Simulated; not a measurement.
Input (MP2/def2-TZVP):

Input:
```yaml
crystal:
  periodic: [false, false, false]
  atoms:
    - {symbol: N, position_ang: [0.17179256, 0.21719815, 0.17938509]}
    - {symbol: H, position_ang: [-0.29166902, -0.45401269, 0.77957238]}
    - {symbol: H, position_ang: [-0.53335689, 0.68929411, -0.37327670]}
    - {symbol: H, position_ang: [0.78301799, -0.28839223, -0.45016018]}
    - {symbol: H, position_ang: [-1.16053999, -1.46727622, -1.21183115]}
basis:
  gaussian:
    orbitals: def2-TZVP
magnetization: {spin_polarized: true, initial_magnetization: 1}
correlation: {method: mp2, electrons: outside_noble_gas}
relax: {f_tol: 0.003, max_steps: 100}
```

End of the output:

```
mean field evaluation 128: about -1543.3769 eV, gradient 3.0e-1 eV
mean field -1543.37791001 eV, -56.7180920537 hartree, gradient 2.3e-6 eV, S^2 0.750004; 1 other end points of the search recorded, 0 dependent functions left out
1 core orbitals not correlated
reference -1543.37791001 eV, -56.7180920537 hartree; 5, 4 occupied and 49, 50 virtual orbitals, 439 factors
densities: 0.07 GiB planned
second order -6.13649642 eV of doubles, -0.00000000 eV of singles
the calculation of the forces begins
Total energy: -1549.51440643 eV, -56.9436041376 hartree
Atom 0 at     0.329027     0.415990     0.343569 Å, force    -0.000053    -0.000044    -0.000033 eV/Å
Atom 1 at    -0.142126    -0.264279     0.927250 Å, force     0.000033     0.000047    -0.000037 eV/Å
Atom 2 at    -0.381925     0.870091    -0.216588 Å, force     0.000048    -0.000028     0.000039 eV/Å
Atom 3 at     0.924159    -0.099954    -0.292871 Å, force    -0.000027     0.000027     0.000032 eV/Å
Atom 4 at    -1.759890    -2.225038    -1.837671 Å, force    -0.000001    -0.000002    -0.000001 eV/Å
Dipole moment:    -0.185412    -0.234417    -0.193606 e Å
Checks for a lower state left out: cluster_reference
```
